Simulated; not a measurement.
Reactions of CH$_{6}$SeSi (`[SiH3]C[SeH]`).

Isolated molecules relaxed with PBE0-D4/def2-TZVP; ΔE leaves out vibrations. CCSD(T)/CBS adds triple-zeta CCSD(T) − MP2 to the extrapolated MP2 energy (def2 sets, frozen cores). This one scheme is used for every species. DFT in def2-TZVPP. B3LYP here is the variant with VWN-RPA as its local correlation; programs differ in this. def2 core potentials past Kr. For Cd, Hf, Se outer-core shells are correlated without core-valence functions, which leaves a few kJ/mol of doubt a bond. Scalar relativity is left out up to krypton. Each species was taken in one conformer, which may not be the lowest.

```
                                                                                reaction  CCSD/CBS(def2) (kJ/mol)  B3LYP-D4 (kJ/mol)  PBE0-D4 (kJ/mol)  HF/CBS(def2) (kJ/mol)  CCSD(T)/CBS(def2) (kJ/mol)
                                              `[SiH3]C[SeH]` + CH₃SH → `CSC[SeH]` + SiH₄                       38                 31                33                     42                          35
`[SiH3]C[SeH]` + `[OH][Hf]([Cl])([Cl])[Cl]` → `[SiH3][O][Hf]([Cl])([Cl])[Cl]` + `C[SeH]`                     -115               -116              -105                   -139                        -112
                                                 `[SiH3]C[SeH]` + NH₃ → `NC[SeH]` + SiH₄                       79                 72                75                     66                          80
                                              `[SiH3]C[SeH]` + `BO` → `BOC[SiH3]` + H₂Se                       60                 52                58                     48                          62
                        `[SiH3]C[SeH]` + `[OH][Cd][Cl]` → `[SiH3][O][Cd][Cl]` + `C[SeH]`                     -110               -109              -100                   -140                        -106
```

Largest T1 diagnostic: 0.015, for `[OH][Cd][Cl]`.

Wall times of runs on species here (3 to 11 atoms): PBE0-D4/def2-TZVPP single point (14 runs), 0.35 to 6 s each on 2 to 4 threads, plus one NVIDIA H100 GPU for one of the runs; PBE0-D4/def2-TZVP vibrational analysis (13 runs), 4.5 s to 2.8 min each on 2 to 4 threads, plus one NVIDIA H100 GPU for one of the runs. They ran on various AMD EPYC, Arm Neoverse and Intel Xeon processors (where recorded). Some hosts and some GPUs were shared, and the program was a development build.
